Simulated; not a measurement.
All-electron atom: Pu in [Rn] 5f5 6d1 7s2 (not the ground configuration). All-electron calculation, scalar-relativistic Kohn-Sham, BLYP, spin-polarised, spherical densities, finite nucleus; open shells are filled with parallel spins first (spin-orbit coupling, left out, can overturn this in heavy ions); Fermi nuclear charge, rms radius 5.8948 fm. Program: a radial shooting solver on a logarithmic mesh with Libxc functionals.

Unscreened Slater integrals over Kohn-Sham orbitals (cm^-1). They are taken over the spin-up orbitals.

integral,value
"F0(6d,6d)",64062
"F2(6d,6d)",32290
"F4(6d,6d)",20949
"F0(6d,7s)",55628
"G2(6d,7s)",22314
"F0(6d,5f)",81815
"F2(6d,5f)",25333
"F4(6d,5f)",13303
"G1(6d,5f)",15586
"G3(6d,5f)",11184
"G5(6d,5f)",8288.5
"F0(6d,6p)",78839
"F2(6d,6p)",34020
"G1(6d,6p)",35007
"G3(6d,6p)",21747
"F0(7s,7s)",50972
"F0(7s,5f)",64650
"G3(7s,5f)",3987.7
"F0(7s,6p)",63057
"G1(7s,6p)",5910.8
"F0(5f,5f)",151660
"F2(5f,5f)",74325
"F4(5f,5f)",48126
"F6(5f,5f)",35181
"F0(5f,6p)",125900
"F2(5f,6p)",57095
"G2(5f,6p)",39858
"G4(5f,6p)",29018
"F0(6p,6p)",113680
"F2(6p,6p)",61978

Derived for the open shells (J is the average intra-shell exchange parameter used in DFT+U). 5f: F4/F2 = 0.648, F6/F2 = 0.473, J = (286 F2 + 195 F4 + 250 F6)/6435 = 6128 cm^-1. 6d: Racah B = F2/49 - 5 F4/441 = 421.5 cm^-1, C = 35 F4/441 = 1663 cm^-1, C/B = 3.94, F4/F2 = 0.649, J = (F2 + F4)/14 = 3803 cm^-1.

The run behind this took 0.27 s of wall time on one thread (processor not recorded).
